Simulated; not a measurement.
Reaction (ligand exchange at a B–O bond): `COB[SiH2][SiH3]` + `[OH][AlH2]` → `[AlH2][O]B[SiH2][SiH3]` + CH₃OH

Isolated molecules relaxed with PBE0-D4/def2-TZVP; ΔE leaves out vibrations. CBS: MP2 limit from def2 TZ/QZ plus the TZ coupled-cluster correction, frozen cores. This one scheme is used for every species. Functionals use def2-TZVPP. One conformer a species, not always the lowest.

`COB[SiH2][SiH3]`:

```xyz
14

C    -1.708    0.136    2.312
O    -1.037    0.578    1.145
B     0.228    0.235    0.867
Si    1.044    0.867   -0.871
Si    0.895   -0.872   -2.435
H    -2.593   -0.428    2.014
H    -2.024    1.010    2.885
H    -1.057   -0.493    2.924
H     0.827   -0.477    1.637
H     0.362    2.066   -1.437
H     2.492    1.186   -0.701
H     1.612   -2.078   -1.937
H     1.488   -0.485   -3.744
H    -0.530   -1.244   -2.660
```

`[OH][AlH2]`:

```xyz
5

O    -0.138    1.199   -0.154
Al    0.253   -0.428    0.120
H    -0.997    1.491   -0.454
H    -0.840   -1.550   -0.125
H     1.723   -0.712    0.614
```

`[AlH2][O]B[SiH2][SiH3]`:

Cartesian coordinates in Å:
```
Al 2.258 0.049 2.238
O 0.898 0.666 1.449
B -0.191 1.097 0.814
Si -1.445 -0.226 -0.088
Si -0.757 -0.489 -2.314
H 2.110 -0.252 3.777
H 3.550 -0.163 1.362
H -0.392 2.286 0.741
H -1.398 -1.574 0.555
H -2.863 0.237 -0.100
H -1.626 -1.444 -3.054
H 0.640 -1.004 -2.353
H -0.785 0.818 -3.026
```

CH₃OH:

Z-matrix (Å, degrees):
```
C
O 1 1.409
H 1 1.097 2 112.4
H 1 1.090 2 107.0 3 -118.5
H 1 1.097 2 112.4 3 123.0
H 2 0.959 1 108.5 3 -61.6
```

```tsv
level	ΔE (eV)
r2SCAN	0.10
HF/def2-QZVPP	-0.01
```

Question: What does CCSD(T)/CBS give? (Estimate.)

Answer: Computed: +0.10 eV. The listed levels differ from it by 0.00, -0.11 eV.

Largest T1 diagnostic among the species: 0.015.

In def2-TZVPP, CCSD(T) changes the Hartree–Fock value by +0.12 eV (the triples alone add +0.02 eV) and MP2 changes it by +0.14 eV.

CCSD(T)/CBS has its own doubt, a few kJ/mol and more with outer-core shells, so smaller differences from it don't rank the levels.

Wall times of runs on species here (5 to 14 atoms): PBE0-D4/def2-TZVPP single point (4 runs), 0.7 to 4.9 s each on 2 to 4 threads; PBE0-D4/def2-TZVP relaxation (4 runs), 2.9 s to 3.1 min each on 2 to 4 threads; PBE0-D4/def2-TZVP vibrational analysis (3 runs), 22 s to 4.3 min each on 2 to 4 threads; MP2/def2-QZVPP single point (2 runs), 33 to 34 s each on 4 threads; CCSD(T)/def2-QZVPP single point (2 runs), 30 to 87 s each on 2 threads; CCSD(T)/def2-TZVPP single point (4 runs), 2.9 s to 16 min each on 2 to 4 threads. They ran on Arm Neoverse V2 or virtual AMD Turin (where recorded). Some hosts were shared with other jobs. The program was a development build.
